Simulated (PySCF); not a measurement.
Several molecules and their computed UV-vis stick spectra, shuffled. Method: TDDFT B3LYP/def2-SVPD, vertical, gas phase, core orbitals frozen in the response (PySCF 2.14.0, density-fitted response routines). Geometries: PBE0-D3(BJ)/def2-SVP; one conformer of each isolated species. Triplets are in the Tamm–Dancoff approximation. Atoms past krypton carry core potentials; spin–orbit coupling is left out.

A. `O=C1C=CC1`
B. `CN=C=S`
C. `COc1ccsc1`
D. `CC[CH2][InH2]`
E. `C=C(C)B(O)N(C)C`

Lowest singlet levels (six at most, fewer where fewer were computed) with oscillator strengths:

1. 224 nm (f 0.004); 214 nm (f 0.002); 200 nm (f 0.017); 193 nm (f 0.015); 185 nm (f 0.098); 182 nm (f 0.080); T1 4.30 eV
2. 322 nm (f 0.000); 212 nm (f 0.113); 196 nm (f 0.001); 179 nm (f 0.038); 175 nm (f 0.000); 169 nm (f 0.000); T1 3.43 eV
3. 307 nm (f 0.002); 263 nm (f 0.000); 200 nm (f 0.091); 195 nm (f 0.001); 191 nm (f 0.211); 185 nm (f 0.018); T1 3.77 eV
4. 238 nm (f 0.000); 230 nm (f 0.001 summed over 2 states); 206 nm (f 0.047 summed over 2 states); 182 nm (f 0.054 summed over 2 states); 169 nm (f 1.018); 167 nm (f 0.001 summed over 2 states); T1 4.58 eV
5. 239 nm (f 0.076); 232 nm (f 0.005); 214 nm (f 0.000); 208 nm (f 0.092); 206 nm (f 0.003); 202 nm (f 0.007); T1 3.74 eV

Problem. Match each spectrum to its molecule.

Solution. 1 = E, 2 = A, 3 = D, 4 = B, 5 = C.
- A: S1 at 3.85 eV, HOMO→LUMO (98%); Löwdin shares by element: HOMO oxygen 56%, carbon 38% or more; LUMO carbon 69% or more, oxygen 19%; HOMO -7.21 and LUMO -1.84 eV; point group Cs, 3 of its 6 listed states under f = 0.0005.
- B: S1 at 5.20 eV, HOMO-1/HOMO→LUMO/LUMO+1 (≥93%); Löwdin shares by element: HOMO (one of a set within 0.03 eV) sulfur 59%, nitrogen 18%, carbon 17% or more; LUMO (one of a set within 0.03 eV) carbon 38%, sulfur 31%, nitrogen 24%; HOMO -6.82 and LUMO -0.10 eV; point group C3v, 1 of its 10 listed states under f = 0.0005.
- C: S1 at 5.18 eV, HOMO→LUMO (92%); Löwdin shares by element: HOMO carbon 39% or more, sulfur 20%, oxygen 20% (atoms not listed hold the other 21%); LUMO carbon 59% or more, sulfur 21% (atoms not listed hold the other 20%); HOMO -6.13 and LUMO -0.49 eV; point group Cs, 1 of its 6 listed states under f = 0.0005.
- D: S1 at 4.03 eV, HOMO→LUMO (100%); Löwdin shares by element: HOMO carbon 44% or more, indium 23%, hydrogen 7% or more (atoms not listed hold the other 26%); LUMO indium 70%, hydrogen 16% or more, carbon 7% or more; HOMO -6.94 and LUMO -1.88 eV.
- E: S1 at 5.54 eV, HOMO→LUMO (98%); Löwdin shares by element: HOMO nitrogen 49%, carbon 17% or more, oxygen 9% (atoms not listed hold the other 25%); LUMO carbon 38% or more, boron 15%, oxygen 8% (atoms not listed hold the other 38%); HOMO -6.50 and LUMO -0.09 eV.
B and C have S1 within 0.03 eV of each other; their strongest listed levels stand at 7.32 eV (f 1.018) and 5.96 eV (f 0.092).

A slash joins orbitals within 0.01 eV of each other, whose weights are summed (≥ marks a lower bound).

Timing: 5 timed runs behind this (TDDFT B3LYP/def2-SVPD; inputs of 7 to 20 atoms) took 9.7 s to 5.6 min of wall time each (median 41 s), on one thread of Arm Neoverse V1 or Intel Xeon Platinum 8375C (where recorded). Some hosts were shared with other jobs, which can slow a run.
